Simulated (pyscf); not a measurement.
# F–CH(F)–O–SiH₂–O–SiH₃, singlet

Gas-phase minimum from PySCF at ωB97X-D3(BJ)/def2-SVP, one conformer. 

SMILES: FC(F)O[SiH2]O[SiH3]
```xyz
13

F     -2.2344     0.4871    -1.4604
C     -1.8738     1.7983    -1.4784
F     -1.2360     2.0261    -0.2985
O     -1.0604     2.0530    -2.5171
Si     0.5829     1.6300    -2.5978
O      0.8036     0.0879    -2.0993
Si     0.4402    -1.1860    -1.0878
H     -2.7860     2.4144    -1.5209
H      1.3600     2.5675    -1.7527
H      0.9099     1.7651    -4.0323
H      1.6812    -1.9910    -0.9219
H     -0.0058    -0.6798     0.2376
H     -0.6161    -2.0337    -1.7008
```
Charge 0, spin multiplicity 1.

Bonds (Å): F1–C2 1.360, C2–F3 1.360, C2–O4 1.344, C2–H8 1.102, O4–Si5 1.699, Si5–O6 1.636, Si5–H9 1.482, Si5–H10 1.478, O6–Si7 1.667, Si7–H11 1.489, Si7–H12 1.487, Si7–H13 1.487. Angles (°): F1–C2–F3 105.9, F1–C2–O4 110.7, F1–C2–H8 108.7, F3–C2–O4 110.8, F3–C2–H8 109.1, O4–C2–H8 111.4, C2–O4–Si5 125.1, O4–Si5–O6 110.5, O4–Si5–H9 108.8, O4–Si5–H10 103.7, O6–Si5–H9 110.6, O6–Si5–H10 110.6, H9–Si5–H10 112.3, Si5–O6–Si7 151.2 (the first ones only).

Properties at ωB97X-D3(BJ)/def2-SVP:

| Property | Value |
|---|---|
| Harmonic wavenumbers, unscaled | 38, 52, 85, 108, 137, 146, 315, 517, 523, 592, 683, 725, 743, 746, 760, 802, 923, 971, 978, 987, 1024, 1119, 1125, 1156, 1299, 1392, 1423, 2274, 2284, 2286, 2307, 2334, 3163 cm⁻¹ |
| Zero-point energy | 48.6 kcal/mol |
| Rotational symmetry number | 1 |
| Entropy of this conformer at 298 K and 1 atm, rigid rotor and harmonic oscillator, modes under 100 cm⁻¹ raised to 100 | 394.5 J/(mol K) |
| Dipole moment | 0.71 D |

Single-point totals, which compare only within one level:

```
level                   total energy (hartree)
----------------------  ----------------------
ωB97X-D3(BJ)/def2-TZVP              -971.26853
PBE/def2-TZVP                       -970.45092
r²SCAN/def2-TZVP                    -970.93301
B3LYP-D3(BJ)/def2-TZVP              -971.22624
PBE0-D3(BJ)/def2-TZVP               -970.52442
M06-2X/def2-TZVP                    -970.98478
ωB97M-D3(BJ)/def2-TZVP              -971.32400
```

The lowest mode is so soft that the shape along it may change with the basis. Soft torsions are taken as harmonic, which can shift the entropy by several J/(mol K).
